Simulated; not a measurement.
Results of a calculation; reference values are marked as such.
All-electron atom: Ti3+ in [Ar] 3d1. Level of theory: scalar-relativistic Kohn-Sham, LDA (Slater exchange, Perdew-Zunger correlation), spin-polarised, spherical densities, point nucleus; open shells are filled with parallel spins first (a radial shooting solver on a logarithmic mesh with Libxc functionals).

Normalised radial functions P(r) = r R(r), r in bohr:

r,4s up
0.002603,0.0236
0.003389,0.0300
0.004378,0.0378
0.005701,0.0476
0.007364,0.0590
0.009589,0.0727
0.01239,0.0876
0.01613,0.1039
0.02083,0.1190
0.02713,0.1311
0.03505,0.1356
0.04527,0.1276
0.05895,0.1000
0.07614,0.0496
0.09915,-0.0272
0.1281,-0.1167
0.1668,-0.2009
0.2154,-0.2390
0.2805,-0.1940
0.3624,-0.0523
0.4718,0.1611
0.6095,0.3423
0.7936,0.3796
1.025,0.1995
1.335,-0.1632
1.724,-0.5281
2.245,-0.7201
2.9,-0.6413
3.777,-0.3875
4.879,-0.1579
6.353,-0.0377
8.206,-0.0051

4s up (empty): eigenvalue -26.517 eV, 3 radial nodes at r = 0.0911, 0.388, 1.20 bohr, <r> = 2.58 bohr, 90 % of the charge inside 3.73 bohr.

Run time: the run behind this took 0.14 s of wall time on one thread (processor not recorded).
